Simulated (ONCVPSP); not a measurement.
**beryllium (Be): ONCV pseudisation with LDA (Perdew-Wang 92), scalar-relativistic reference atom.**

beryllium, optimised norm-conserving Vanderbilt (ONCV), made with ONCVPSP 4.0.1 (LDA (Perdew-Wang 92), scalar-relativistic). Core none, reference 1s2 2s1 (charge +1). Waves: 1s+2s: rc 0.80 bohr, ncon 5, nbas 9, qcut 13.6 1/bohr, 2 projectors; p scattering state at 0.07 Ha: rc 0.60 bohr, ncon 4, nbas 9, qcut 14.7 1/bohr, 2 projectors, debl 2.3 Ha. Local part: polynomial inside 0.40 bohr (lpopt 5, dvloc0 -1 Ha). Core correction: none.

All-electron outer shells of the reference configuration (LDA (PZ), scalar-relativistic, ld1.x):

| shell | level (eV) | outermost node (bohr) | outermost maximum (bohr) |
| --- | --- | --- | --- |
| 1s | -116.41 | – | 0.27 |
| 2s | -13.65 | 0.59 | 1.89 |

Task: Does the generator finish with these settings?

Result: Yes, a potential is produced and its reference levels are reproduced.

Task: Estimate the cutoffs (Ha) at which the residual kinetic energy of the hardest occupied pseudo-wave falls to 1 and 0.1 mHa per electron.

Result: 82 Ha and 142 Ha.

Task: What does a ghost test show?

Result: No bound ghost flagged; no localised positive-energy state flagged.

Task: Which valence shell sets the plane-wave cutoff?

Result: 1s: 82 Ha for 1 mHa per electron, against 68 Ha for 2s.

Task: Tests: 1s2 2s2; 1s2 2s0; 1s2 2s1.5; 1s2 2s0 2p1. Which has the largest error in its energy relative to the reference configuration, and how large is it?

Result: 1s2 2s0 2p1, with +1.9 meV (all-electron minus pseudo) on +3.81 eV.

Time and hardware: the ONCVPSP run behind this took 3.7 s (wall time) on one thread (processor not recorded).
